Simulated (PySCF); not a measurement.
Species: CoBr(CO)4, C4BrCoO4 (singlet state).
Cartesian coordinates in Å at the PBE0-D3(BJ)/def2-SVP level; atoms count from 1:
```xyz
10
C4BrCoO4 angstrom
Co     0.0242   -0.0038    0.0936
Br     0.1125    0.0200    2.4934
C     -0.0203   -0.0195   -1.6666
O     -0.0461   -0.0311   -2.8029
C      1.8376   -0.0290    0.1849
O      2.9681   -0.0488    0.2918
C     -0.8830    1.5616    0.2587
O     -1.4563    2.5296    0.4124
C     -0.9120   -1.5495    0.2851
O     -1.4998   -2.5061    0.4539
```

The closed-shell ground state was solved at several levels (PySCF, density fitting, gas phase). Relativistic effects, spin–orbit coupling among them, are left out although an element past zinc is present.

```tsv
level	basis functions	total energy (Eh)	HOMO (eV)	LUMO (eV)	gap (eV)	dipole (D)
B3LYP/def2-SVPD	247	-4409.6038	-7.24	-3.04	4.20	2.97
PBE0/pcSseg-1 (pcSseg-2 on Co)	250	-4409.0366	-7.42	-2.61	4.81	3.02
B3LYP/pcSseg-1 (pcSseg-2 on Co)	250	-4410.1527	-7.14	-2.90	4.24	2.85
```

**Question.** Estimate the row for PBE/pcSseg-1 (pcSseg-2 on Co), a basis of 250 functions; the other rows only guide the guess.

**Answer.** Total energy -4409.0605 Eh, HOMO -6.17 eV, LUMO -4.02 eV, gap 2.15 eV, dipole 2.32 D.

**Question.** Over all these levels, which gives the widest orbital gap and which the narrowest?

**Answer.** PBE0/pcSseg-1 (pcSseg-2 on Co) (global hybrid, 25 % exact exchange) has the widest, 4.81 eV, and PBE/pcSseg-1 (pcSseg-2 on Co) (GGA) the narrowest, 2.15 eV. The two share the basis. From the narrowest to the widest the HOMO moves by -1.25 eV and the LUMO by +1.41 eV.

**Question.** In the pcSseg-1 (pcSseg-2 on Co) basis, how does the gap go with the fixed share of exact exchange?

**Answer.** PBE (0 %) 2.15 eV; B3LYP (20 %) 4.24 eV; PBE0 (25 %) 4.81 eV. Each rise in the share widens the gap here.

**Question.** How far do the dipole and the HOMO energy spread over the levels?

**Answer.** The dipole runs from 2.32 to 3.02 D (mean 2.79 D) and the HOMO from -7.42 to -6.17 eV.

Wall times with 10 atoms in the input: B3LYP/pcSseg-1 Co:pcSseg-2 NMR shielding, 59 s; PBE0/pcSseg-1 Co:pcSseg-2 NMR shielding, 90 s; PBE/pcSseg-1 Co:pcSseg-2 NMR shielding, 2.9 min; TDDFT B3LYP/def2-SVPD, 7.3 min. They ran on one thread of AMD EPYC 7B13. The times give a sense of scale, and aren't a controlled comparison. The hosts were shared with other jobs.
